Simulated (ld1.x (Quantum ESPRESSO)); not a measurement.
## Cd PAW: all-electron and pseudo phase curves

ld1.x (Quantum ESPRESSO) 7.5 input, shortened:

```
&input
   title='Cd', zed=48., rel=1, dft='PZ', iswitch=3,
   config='[Kr] 4d10 5s2 5p0'
 /
 &inputp
   pseudotype=3, lpaw=.true., tm=.true., lloc=-2, rcloc=2.80,
   nlcc=.true., new_core_ps=.true., rcore=1.05,
   which_augfun='BESSEL', rmatch_augfun=1.40
 /
6
5S  1  0   2.00   0.00  2.40  2.55  0.0
5S  1  0   0.00   0.05  2.40  2.55  0.0
5P  2  1   0.00   0.00  3.30  3.80  0.0
5P  2  1   0.00   0.25  3.30  3.80  0.0
4D  3  2  10.00   0.00  1.30  1.35  0.0
4D  3  2   0.00   4.00  1.30  1.35  0.0
 &test
   configts(1)='4d10 5s2 5p0'
 /
```

The phase is arctan(r·u′/u) with u = r·R(r), unwrapped; energies in Ry, scanned from -3 to 5 Ry. A pole is an energy at which the radial function vanishes at the test radius. The pseudo phase is shifted by a multiple of π to meet the all-electron one at the reference energy, and phase errors are pseudo minus all-electron; the curves can meet again beyond the range given. Levels narrower than the energy grid can be missing from the lists of poles.

| channel | radius (bohr) | reference energy (Ry) | poles, all-electron | poles, pseudo | unbroken range about the reference energy with phases within 0.05 rad | phase error 1 Ry above the reference energy (rad) |
| --- | --- | --- | --- | --- | --- | --- |
| s | 4.10 | -0.44 | -0.20, 2.63 | -0.20, 2.61 | below 4.0 | -0.000 |
| p | 4.10 | -0.10 | 0.42, 3.38 | 0.42, 2.94 | below 1.4 | -0.001 |
| d | 4.10 | -0.87 | -0.86, 1.52, 4.82 | -0.86, 1.53, 4.82 | the whole range | +0.003 |

Phases in the d channel:

```
E (Ry)  all-electron  pseudo
 -3.00         1.432   1.432
 -2.76         1.426   1.426
 -2.52         1.419   1.419
 -2.28         1.412   1.412
 -2.04         1.403   1.403
 -1.80         1.393   1.393
 -1.56         1.380   1.380
 -1.32         1.362   1.362
 -1.08         1.334   1.334
 -0.84        -1.723  -1.723
 -0.60        -1.832  -1.831
 -0.36        -1.886  -1.885
 -0.12        -1.968  -1.968
  0.12        -2.132  -2.130
  0.36        -2.586  -2.576
  0.60        -3.733  -3.716
  0.84        -4.347  -4.340
  1.08        -4.553  -4.550
  1.32        -4.655  -4.653
  1.56        -4.722  -4.720
  1.80        -4.777  -4.775
  2.04        -4.833  -4.830
  2.28        -4.904  -4.901
  2.52        -5.024  -5.019
  2.76        -5.321  -5.310
  3.00        -6.437  -6.414
  3.24        -7.356  -7.352
  3.48        -7.596  -7.595
  3.72        -7.696  -7.696
  3.96        -7.752  -7.752
  4.20        -7.790  -7.790
  4.44        -7.818  -7.818
  4.68        -7.842  -7.842
  4.92        -7.863  -7.862
```

Timing: the run behind this took 1.7 s of wall time on one thread (processor not recorded).
